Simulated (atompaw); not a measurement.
Building the PAW (atompaw) potential for Zr (PBE, scalar-relativistic).

Input for atompaw 4.2.0.5:

```
Zr 40
GGA-PBE scalarrelativistic loggrid 1500 logderivrange -6 5 276
5 5 4 0 0 0
5 1 0
4 2 2
0 0 0
c
c
c
v
v
c
c
v
v
c
v
2
1.90 1.85 1.85 1.80
n
n
y
4.45
n
custom polynom vanderbiltortho sinc
bessel
1.45
1.75
1.90
1.90
1.90
1.55
PWSCFOUT
UPFDX 0.0125d0 UPFXMIN -7.d0 UPFZMESH 40.d0
END
```

Command:

```bash
atompaw < Zr.input > Zr.log
```

Output (summary file):

```
Completed calculations for Zr (AE)

 Exchange-correlation type: GGA, Perdew-Burke-Ernzerhof

 Radial integration grid is logarithmic
 r0 =   2.1400192E-04 h =   8.5600766E-03   n =      1500 rmax =   8.0000000E+01

 Scalar relativistic calculation

 AEatom converged in  34 iterations
   nz     =  40.00
   delta  =       5.565607821416E-16

 All Electron Orbital energies:
  n  l      occupancy      energy
  1  0      2.0000000E+00 -1.3101237E+03
  2  0      2.0000000E+00 -1.8153022E+02
  3  0      2.0000000E+00 -2.9750084E+01
  4  0      2.0000000E+00 -4.0060413E+00
  5  0      2.0000000E+00 -3.2629803E-01
  2  1      6.0000000E+00 -1.6187746E+02
  3  1      6.0000000E+00 -2.3347407E+01
  4  1      6.0000000E+00 -2.3858897E+00
  5  1      0.0000000E+00 -1.0798876E-01
  3  2      1.0000000E+01 -1.2840763E+01
  4  2      2.0000000E+00 -2.6452407E-01

 Total energy
   Total                    :    -7197.06203823013948

 ---
 Completed calculations for Zr (SC)

 Exchange-correlation type: GGA, Perdew-Burke-Ernzerhof

 Radial integration grid is logarithmic
 r0 =   2.1400192E-04 h =   8.5600766E-03   n =      1500 rmax =   8.0000000E+01

 Scalar relativistic calculation

 SCatom converged in   4 iterations
   nz     =  40.00
   delta  =       3.464756156186E-16

 Valence Electron Orbital energies:
  n  l      occupancy      energy
   4  0      2.0000000E+00 -4.0060413E+00
   5  0      2.0000000E+00 -3.2629803E-01
   4  1      6.0000000E+00 -2.3858897E+00
   5  1      0.0000000E+00 -1.0798876E-01
   4  2      2.0000000E+00 -2.6452408E-01

 Total energy
   Total                    :    -7197.06203822959560
   Valence                  :     -306.67254953280127

 PAW parameters:
       lmax =            2
         rc =    1.9150124941072473
        irc =         1064
   rc_shape =    1.8505445511296126
    rc_vloc =    1.8505445511296126
    rc_core =    1.8036217191350665
   Vloc: truncated form - Vps(r)=A.sin(qr)/r for r<rc
   Projector type: polynomial pseudization + Vanderbilt ortho.
   Sinc^2 compensation charge shape zeroed at   1.8505E+00

 Number of basis functions     6
 No.   n  nodes  l      Energy         Cp coeff         Occ
  1    4    3    0   -0.4006041E+01 -0.2614934E+01  0.2000000E+01
  2    5    4    0   -0.3262980E+00  0.3733599E+02  0.2000000E+01
  3    4    2    1   -0.2385890E+01  0.3314433E+02  0.6000000E+01
  4    5    3    1   -0.1079888E+00  0.9450203E+03  0.0000000E+00
  5    4    1    2   -0.2645241E+00 -0.6865915E+01  0.2000000E+01
  6  999    2    2    0.4450000E+01 -0.9990755E+00  0.0000000E+00

 Eigenvalues of overlap operator (in the basis of projectors):
    1        1.88323014E-01
    2        9.82108555E-01
    3        1.38883789E+00
    4        1.20792428E+01
    5        4.86474183E+01
    6        8.43009856E+02

 Orbital leakage outside PAW augmentation regions
   orb  is_core?  %out_of_sphere
   1 0    T           0.00
   2 0    T           0.00
   3 0    T           0.00
   4 0    F           6.28
   5 0    F          94.59
   2 1    T           0.00
   3 1    T           0.00
   4 1    F          13.55
   5 1    F          97.43
   3 2    T           0.00
   4 2    F          55.75

 Summary of PAW energies
   Total valence energy     :   -306.67256093706618
   Smooth energy            :     56.77696593690958
   One center               :   -363.44952687397574
   Smooth kinetic           :     28.02076844842254
   Vloc energy              :     19.44007081675780
   Smooth exch-corr         :    -12.16735013217341
   One-center xc            :   -215.61147904895390
```

The run took about 4.9 s on one core of a shared server CPU.
